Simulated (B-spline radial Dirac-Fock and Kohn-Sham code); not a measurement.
**X-ray emission lines of Ac³³⁺**

System: actinium as Ac³³⁺ in the configuration [Kr] 4d10 4f10.

Model: Dirac-Fock (average of configuration) total-energy differences with a finite nucleus, the Breit interaction including its frequency dependence, and self-energy and vacuum-polarisation corrections. Program: a radial finite-basis atomic code. A line energy is the difference of two single-hole energies; the list is a selection of electric-dipole transitions between resolved j subshells. Correlation energy is missing from these numbers.

```
 line  energy (eV)  wavelength (Å)
 Kβ2'     105946.5         0.11703
Kβ2''     105741.7         0.11725
  Kβ1     102872.4         0.12052
  Kβ3     102127.3         0.12140
  Kα1      90896.2         0.13640
  Kα2      87682.1         0.14140
  Lγ3      19031.9         0.65146
  Lγ2      18827.0         0.65854
  Lγ1      18513.7         0.66969
  Lγ5      17904.9         0.69246
  Lβ3      15957.7         0.77695
  Lβ1      15735.2         0.78794
  Lβ2      15338.8         0.80830
 Lβ15      15299.5         0.81038
  Lβ4      15212.6         0.81501
  Lβ6      14690.7         0.84396
   Lη      14100.9         0.87926
  Lα1      12672.8         0.97835
  Lα2      12521.0         0.99021
   Lℓ      10886.7          1.1389
```

Values without a named source are computed, but for edge energies of neutral atoms, which are taken from tables.
